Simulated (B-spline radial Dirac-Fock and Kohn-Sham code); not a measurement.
## Elastic scattering of 20 keV electrons by atomic radon

Model: relativistic (Dirac) partial waves in the static field of the Dirac-Fock atom with Furness-McCarthy exchange, without polarisation or absorption potentials. Program: a radial B-spline solver.

```
θ (°)  dσ/dΩ (a₀²/sr)  Sherman function
    0             451             0.000
    1             310             0.000
    2             133             0.000
    3            55.6             0.000
    5            14.3             0.000
    7            5.37             0.001
   10            1.86             0.001
   15           0.544             0.001
   20           0.234            -0.004
   25           0.124            -0.010
   30          0.0726            -0.015
   40          0.0300             0.002
   50          0.0150             0.057
   60         0.00851             0.120
   70         0.00541             0.136
   80         0.00384             0.068
   90         0.00304            -0.073
  100         0.00270            -0.225
  110         0.00261            -0.324
  120         0.00268            -0.353
  130         0.00282            -0.330
  140         0.00299            -0.277
  150         0.00315            -0.211
  160         0.00328            -0.141
  170         0.00337            -0.070
  180         0.00339             0.000
```

The total elastic cross section is 2.45 a₀², the first transport cross section 0.0669 a₀² and the second, weighted with (3/2) sin²θ, 0.118 a₀². The mean deflection is ⟨1 − cos θ⟩ = 0.0273, and 0.73 % of the collisions scatter beyond 90°.

On this grid of angles the cross section has a minimum near 110°.

Phase shifts modulo π (rad) for κ = −1 to −5: 0.069, -1.559, 0.546, -0.173, -0.689.

Values without a named source are computed, but for edge energies of neutral atoms, which are taken from tables.
